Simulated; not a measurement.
Values are calculated unless marked as measured or tabulated.
Es+, configuration [Rn] 5f11 7s0.5 7p0.5 (fractional occupations, a model configuration). Code: a radial shooting solver on a logarithmic mesh with Libxc functionals. Model: Dirac Kohn-Sham, PBEsol, spin-unpolarised, spherical densities, finite nucleus; open shells fill j = l - 1/2 first; Fermi nuclear charge, rms radius 5.85 fm (estimated from 0.836 A^(1/3) + 0.57 fm).

Normalised radial functions P(r) = r R(r) (large component), r in bohr:

r            6s1/2    7p1/2
0.0006014   0.0633   0.0030
0.0008348   0.0773   0.0040
0.001159    0.0932   0.0053
0.001609    0.1102   0.0071
0.002233    0.1269   0.0095
0.003125    0.1406   0.0130
0.004338    0.1459   0.0178
0.006022    0.1362   0.0242
0.00836     0.1028   0.0324
0.01161     0.0385   0.0419
0.01624    -0.0580   0.0505
0.02254    -0.1594   0.0526
0.0313     -0.2145   0.0406
0.04344    -0.1520   0.0076
0.06031     0.0519  -0.0405
0.08439     0.2732  -0.0725
0.1172      0.2286  -0.0404
0.1626     -0.1550   0.0519
0.2258     -0.4140   0.0996
0.3159     -0.0070  -0.0015
0.4386      0.5632  -0.1361
0.6088      0.2837  -0.0780
0.8451     -0.6415   0.1426
1.173      -1.0713   0.2364
1.642      -0.7371   0.0518
2.279      -0.2745  -0.2682
3.164      -0.0534  -0.5033
4.392      -0.0047  -0.5184
6.097      -0.0001  -0.3303
8.531      0.0000  -0.1191
11.84      0.0000  -0.0215
16.44      0.0000  -0.0015

6s1/2: eigenvalue -64.922 eV, 5 radial nodes at r = 0.0134, 0.0562, 0.145, 0.317, 0.677 bohr, <r> = 1.28 bohr, 90 % of the charge inside 1.83 bohr. 7p1/2: eigenvalue -6.257 eV, 5 radial nodes at r = 0.0459, 0.137, 0.315, 0.689, 1.74 bohr, <r> = 4.40 bohr, 90 % of the charge inside 6.44 bohr.

Run time: the run behind this took 0.25 s of wall time on one thread (processor not recorded).
